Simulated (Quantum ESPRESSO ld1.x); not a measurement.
ld1.x (Quantum ESPRESSO 7.5) input

```
 &input
    zed=94.0,
    iswitch=1,
    rel=1,
    lsd=1,
    dft='PW',
    config='[Rn] 5f4.5 7s0.5',
    verbosity='high',
    prefix='ld1',
    max_out_wfc=37,
    file_charge='ld1.rho',
 /
```

Command: `OMP_NUM_THREADS=1 ld1.x < ld1.in > ld1.out`

It prints (banner and zero overlaps left out):

```
     Program LD1 v.7.5 starts

     --------------------------- All-electron run ----------------------------

     scalar relativistic calculation

     atomic number is 94.00
     dft =PW   lsd =1 sic =0 latt =0  beta=0.20 tr2=1.0E-14
     Exchange-correlation= PW
                           (   1   4   0   0   0   0   0)
     mesh =2145 r(mesh) = 100.35413 a.u. xmin = -8.00 dx = 0.00800
     1 Ry =  13.60569312 eV, c = 137.03599908

     n l     nl                  e(Ry)          e(Ha)          e(eV)
     1 0     1S 1( 1.00)   -8992.639940773   -4496.319970386-122351.0993997
     2 0     2S 1( 1.00)   -1697.145364975    -848.572682488 -23090.8390210
     2 1     2P 1( 3.00)   -1398.766783183    -699.383391591 -19031.1916026
     3 0     3S 1( 1.00)    -433.107965388    -216.553982694  -5892.7340662
     3 1     3P 1( 3.00)    -350.788770943    -175.394385471  -4772.7243684
     4 0     4S 1( 1.00)    -113.322588192     -56.661294096  -1541.8323588
     4 1     4P 1( 3.00)     -86.470264741     -43.235132370  -1176.4878863
     3 2     3D 1( 5.00)    -281.958989410    -140.979494705  -3836.2474832
     5 0     5S 1( 1.00)     -27.168593449     -13.584296725   -369.6475451
     5 1     5P 1( 3.00)     -18.756094709      -9.378047354   -255.1896688
     4 2     4D 1( 5.00)     -60.361397176     -30.180698588   -821.2586465
     6 0     6S 1( 1.00)      -5.830887421      -2.915443711    -79.3332649
     5 2     5D 1( 5.00)     -10.151341714      -5.075670857   -138.1160401
     4 3     4F 1( 7.00)     -32.969881584     -16.484940792   -448.5780911
     6 1     6P 1( 3.00)      -3.741708575      -1.870854288    -50.9085386
     5 3     5F 1( 4.50)      -2.385557665      -1.192778833    -32.4571655
     7 0     7S 1( 0.50)      -1.782732576      -0.891366288    -24.2553124
     1 0     1S 2( 1.00)   -8992.639515194   -4496.319757597-122351.0936094
     2 0     2S 2( 1.00)   -1697.143170434    -848.571585217 -23090.8091627
     2 1     2P 2( 3.00)   -1398.764792133    -699.382396067 -19031.1645130
     3 0     3S 2( 1.00)    -433.072597396    -216.536298698  -5892.2528602
     3 1     3P 2( 3.00)    -350.752167625    -175.376083813  -4772.2263549
     4 0     4S 2( 1.00)    -113.295865197     -56.647932599  -1541.4687740
     4 1     4P 2( 3.00)     -86.445493975     -43.222746988  -1176.1508629
     3 2     3D 2( 5.00)    -281.929426064    -140.964713032  -3835.8452534
     5 0     5S 2( 1.00)     -27.048102616     -13.524051308   -368.0081838
     5 1     5P 2( 3.00)     -18.603587274      -9.301793637   -253.1146994
     4 2     4D 2( 5.00)     -60.334253082     -30.167126541   -820.8893322
     6 0     6S 2( 1.00)      -5.651835970      -2.825917985    -76.8971458
     5 2     5D 2( 5.00)      -9.968987918      -4.984493959   -135.6349904
     4 3     4F 2( 7.00)     -32.931973056     -16.465986528   -448.0623193
     6 1     6P 2( 3.00)      -3.600343547      -1.800171773    -48.9851694
     5 3     5F 2( 0.00)      -2.200215363      -1.100107682    -29.9354550
     7 0     7S 2( 0.00)      -1.711063871      -0.855531935    -23.2802099

     final scf error:  5.3E-15 reached in  38 iterations

     Etot =  -59109.895013 Ry,  -29554.947507 Ha, -804231.092084 eV
     Total magnetization:    5.00 Bohr mag.

     Ekin =   70267.309609 Ry,   35133.654804 Ha,  956035.451115 eV
     Encl = -150163.674210 Ry,  -75081.837105 Ha,-2043080.869521 eV
     Eh   =   21737.362259 Ry,   10868.681129 Ha,  295751.880193 eV
     Exc  =    -950.892671 Ry,    -475.446335 Ha,  -12937.553871 eV
```

Run on one thread of a shared host, so times are rough (Intel(R) Xeon(R) Processor @ 2.60GHz): 1.2 s of CPU time, 1.2 s wall, 38 iterations on 2145 mesh points.
